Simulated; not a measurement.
Values are calculated unless marked as measured or tabulated.
Species: Ts. Configuration: [Rn] 5f14 6d10 7s2 7p5 (a chosen configuration; the ground configuration is not known).

Level of theory: Dirac Kohn-Sham, PBE, spin-unpolarised, spherical densities, point nucleus; open shells are shared between the two j in proportion to 2j + 1 (a radial shooting solver on a logarithmic mesh with Libxc functionals).

Energy parts (hartree):
| part | energy |
|---|---|
| total | -53840.0035 |
| kinetic | 85084.7929 |
| electron-nucleus | -156890.7722 |
| Hartree | 18743.7427 |
| exchange-correlation | -777.7669 |

Orbitals (lengths in bohr, moments of r in powers of bohr; <r^-3> diverges for s and p1/2):
orbital     occ.  eigenvalue (hartree)       <r>   <1/r>      <r^2>  <r^-3>
1s1/2          2             -8053.051  0.008827   222.5  0.0001162       -
2s1/2          2             -1676.420   0.03630   60.61   0.001642       -
2p1/2          2             -1623.227   0.02787   59.92   0.001042       -
2p3/2          4             -1102.008   0.04239   30.31   0.002199   88000
3s1/2          2             -453.6443   0.09745   20.58    0.01106       -
3p1/2          2             -430.7760   0.09003   20.30   0.009656       -
3p3/2          4             -303.5201    0.1159   12.43    0.01570   24470
3d3/2          4             -273.3633   0.09854   12.32    0.01142    4446
3d5/2          6             -253.2588    0.1053   11.32    0.01291    2834
4s1/2          2             -132.8491    0.2096   8.579    0.04990       -
4p1/2          2             -122.1470    0.2056   8.397    0.04844       -
4p3/2          4             -85.33221    0.2523   5.744    0.07240    7329
4d3/2          4             -70.50647    0.2431   5.576    0.06815    1314
4d5/2          6             -64.96328    0.2549   5.216    0.07469   804.5
4f5/2          6             -45.58058    0.2338   5.009    0.06295   222.0
4f7/2          8             -43.92620    0.2393   4.875    0.06578   199.0
5s1/2          2             -36.36288    0.4120   3.933     0.1902       -
5p1/2          2             -31.60407    0.4183   3.792     0.1970       -
5p3/2          4             -20.71852    0.5074   2.772     0.2889    2163
5d3/2          4             -14.33006    0.5310   2.576     0.3193   356.2
5d5/2          6             -12.86614    0.5558   2.426     0.3496   213.4
5f5/2          6              -5.21826    0.6204   2.091     0.4443   46.42
5f7/2          8              -4.88291    0.6348   2.036     0.4651   40.97
6s1/2          2              -7.60034    0.8185   1.783     0.7456       -
6p1/2          2              -5.80485    0.8656   1.659     0.8368       -
6p3/2          4              -3.25977     1.082   1.228      1.307   476.5
6d3/2          4              -1.24534     1.310  0.9978      1.947   57.50
6d5/2          6              -1.01677     1.397  0.9288      2.219   32.62
7s1/2          2              -0.90328     1.866  0.7094      3.897       -
7p1/2    1.66667              -0.46220     2.201  0.5931      5.494       -
7p3/2    3.33333              -0.17469     3.157  0.3995      11.47   43.05

The highest occupied level is 7p3/2 at -4.753 eV. Summed over all electrons, <r^2> = 98.71 bohr^2, which gives a Langevin (diamagnetic) susceptibility term of -78.2 x 10^-6 cm^3/mol.

The run behind this took 0.34 s of wall time on one thread of Arm Neoverse N1. The host was shared, so the time is rough.
